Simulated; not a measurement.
Reactions of Ge₂H₈Si (`[GeH3][SiH2][GeH3]`).

Isolated molecules relaxed with PBE0-D4/def2-TZVP; ΔE leaves out vibrations. CBS: MP2 limit from def2 TZ/QZ plus the TZ coupled-cluster correction, frozen cores. This one scheme is used for every species. Functionals use def2-TZVPP. For Ge outer-core shells are correlated without core-valence functions, which leaves a few kJ/mol of doubt a bond. Scalar relativity is left out up to krypton. Each species was taken in one conformer, which may not be the lowest.

```
                                                                              reaction  CCSD(T)/CBS(def2) (kJ/mol)
`[GeH3][SiH2][GeH3]` + `C[NH][GeH2][SiH3]` → `[SiH3][GeH2][GeH2][SiH2][GeH3]` + CH₃NH₂                         -54
               `[GeH3][SiH2][GeH3]` + `CN1C=C1` → `[GeH3][CH2]N1C=C1` + `[SiH3][GeH3]`                          40
              `[GeH3][SiH2][GeH3]` + `C[SiH2]N` → `C[SiH2][NH][GeH3]` + `[SiH3][GeH3]`                           ?
           `[GeH3][SiH2][GeH3]` + `CCB(Cl)Cl` → `ClB(Cl)[SiH2][GeH3]` + `C[CH2][GeH3]`                          57
           `[GeH3][SiH2][GeH3]` + `C=C[SiH2]S` → `C=C[SiH2][S][GeH3]` + `[SiH3][GeH3]`                         -29
                         `[GeH3][SiH2][GeH3]` + `CCO` → `CC[O][GeH3]` + `[SiH3][GeH3]`                           ?
       `[GeH3][SiH2][GeH3]` + `CCN[SiH2]Cl` → `CC[N]([GeH3])[SiH2]Cl` + `[SiH3][GeH3]`                          13
 `[GeH3][SiH2][GeH3]` + `[SiH3][SiH2][GeH3]` → `[SiH3][SiH2][GeH2][SiH2][GeH3]` + GeH₄                           ?
                 `[GeH3][SiH2][GeH3]` + `C=C(N)O` → `C=C(N)[O][GeH3]` + `[SiH3][GeH3]`                           1
           `[GeH3][SiH2][GeH3]` + `O[SiH](F)S` → `O[SiH](F)[S][GeH3]` + `[SiH3][GeH3]`                         -27
```

Q: Fill in the missing values. (An estimate is asked.)

A: Computed: `[GeH3][SiH2][GeH3]` + `C[SiH2]N` → `C[SiH2][NH][GeH3]` + `[SiH3][GeH3]`: +12.8 kJ/mol; `[GeH3][SiH2][GeH3]` + `CCO` → `CC[O][GeH3]` + `[SiH3][GeH3]`: +0.6 kJ/mol; `[GeH3][SiH2][GeH3]` + `[SiH3][SiH2][GeH3]` → `[SiH3][SiH2][GeH2][SiH2][GeH3]` + GeH₄: -10.0 kJ/mol.

Largest T1 diagnostic: 0.013, for `ClB(Cl)[SiH2][GeH3]`.

Wall-clock times of runs on species here (5 to 17 atoms): PBE0-D4/def2-TZVPP single point (25 runs), 0.7 to 7 s each on 2 to 4 threads, plus one NVIDIA H100 GPU for 5 of the runs; PBE0-D4/def2-TZVP vibrational analysis (19 runs), 17 s to 3.6 min each on 2 to 4 threads, plus one NVIDIA H100 GPU for 2 of the runs. They ran on various AMD EPYC, Arm Neoverse and Intel Xeon processors (where recorded). Some hosts and some GPUs were shared with other jobs. The program was a development build.
